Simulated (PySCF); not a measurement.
Two species compared at the same levels of theory.

First species: C4H7NO2.
Z-matrix (Å and degrees, GFN2-xTB geometry), rows numbered from 1:
```
C 
C   1  1.5026
N   2  1.2539  1  127.59
C   2  1.5132  1  114.18  3  -179.21
O   4  1.4208  2  112.39  1   166.31
C   5  1.3214  4  115.63  2   -70.03
O   6  1.1955  5  126.65  4    -5.06
H   1  1.0896  2  108.90  3   105.62
H   1  1.0878  2  110.79  3   -13.85
H   1  1.0880  2  110.68  3  -135.52
H   3  1.0167  2  115.57  1     0.22
H   4  1.0929  2  110.01  1   -75.99
H   4  1.0967  2  109.13  1    44.38
H   6  1.1022  5  108.78  4   176.80
```

Second species: C₄H₇NO₂.
Bonds: N1–C2 (triple), C2–C3, C3–O4, O4–C5, C5–C6, C6–O7. Hydrogens: H8, H9 on C3; H10, H11 on C5; H12, H13 on C6; H14 on O7.

Levels: wB97X-D/def2-SVPD for dipole moment, HOMO energy, LUMO energy, HOMO–LUMO gap, static isotropic polarisability and electronic spatial extent ⟨r²⟩ about the centre of nuclear charge; TDDFT wB97X-D/def2-SVPD for lowest singlet excitation; TDA wB97X-D/def2-SVPD for lowest triplet excitation (Tamm–Dancoff); GFN2-xTB for rotational constant A and rotational constant C. Geometries: GFN2-xTB. All species are isolated and taken at one optimised geometry, non-relativistic unless stated. Electronic properties by PySCF.

Dipoles, sizes and rotational constants follow the conformer. The torsions of the flexible species, by atom-mapped SMILES:
- `[H]/[N:3]=[C:2](\[CH3:1])[CH2:4][O:5][CH:6]=[O:7]`: C1–C2–C4–O5 166°, C2–C4–O5–C6 -70°, C4–O5–C6–O7 -5°
- `[N:1]#[C:2][CH2:3][O:4][CH2:5][CH2:6][OH:7]`: C2–C3–O4–C5 -67°, C3–O4–C5–C6 180°, O4–C5–C6–O7 65°, H–O7–C6–C5 -56°

```json
{"property": "dipole moment", "column X": "2.13 D", "column Y": "3.07 D"}
{"property": "HOMO energy", "column X": "-10.18 eV", "column Y": "-9.56 eV"}
{"property": "LUMO energy", "column X": "1.57 eV", "column Y": "1.64 eV"}
{"property": "HOMO–LUMO gap", "column X": "11.75 eV", "column Y": "11.20 eV"}
{"property": "lowest singlet excitation", "column X": "7.38 eV", "column Y": "5.49 eV"}
{"property": "lowest triplet excitation (Tamm–Dancoff)", "column X": "6.49 eV", "column Y": "4.76 eV"}
{"property": "static isotropic polarisability", "column X": "61.4 au", "column Y": "61.8 au"}
{"property": "electronic spatial extent ⟨r²⟩ about the centre of nuclear charge", "column X": "1010 bohr²", "column Y": "762 bohr²"}
{"property": "rotational constant A", "column X": "8.187 GHz", "column Y": "4.846 GHz"}
{"property": "rotational constant C", "column X": "1.099 GHz", "column Y": "1.805 GHz"}
```

(1) Which column belongs to which species?

(2) How does each property change from the first species to the second?

Answers

(1) Column X is the second species and column Y the first. The first has 14 atoms and 54 electrons, the second 14 and 54.

(2) dipole moment -0.94 D; HOMO energy -0.62 eV; LUMO energy -0.07 eV; HOMO–LUMO gap +0.55 eV; lowest singlet excitation +1.89 eV; lowest triplet excitation (Tamm–Dancoff) +1.73 eV; static isotropic polarisability -0.4 au; electronic spatial extent ⟨r²⟩ about the centre of nuclear charge +248 bohr²; rotational constant A +3.341 GHz; rotational constant C -0.706 GHz.

On the first: The vertical singlet–triplet gap S1 − T1 is 0.73 eV (TDDFT singlet less Tamm–Dancoff triplet; S1: HOMO→LUMO, weight 0.94; T1: HOMO→LUMO, weight 0.92). No computed singlet falls in the visible range (750 to 380 nm, 1.65 to 3.26 eV); S1 lies 2.23 eV above its blue end.

On the second: The vertical singlet–triplet gap S1 − T1 is 0.89 eV (TDDFT singlet less Tamm–Dancoff triplet). The principal polarisabilities are 51.2, 59.5 and 73.4 au; their mean is the isotropic value.

Two timed runs behind this (TDDFT wB97X-D/def2-SVPD; inputs of 14 atoms) took 62 s of wall time each, on one thread of Arm Neoverse N1. The hosts were shared with other jobs, which can slow a run.
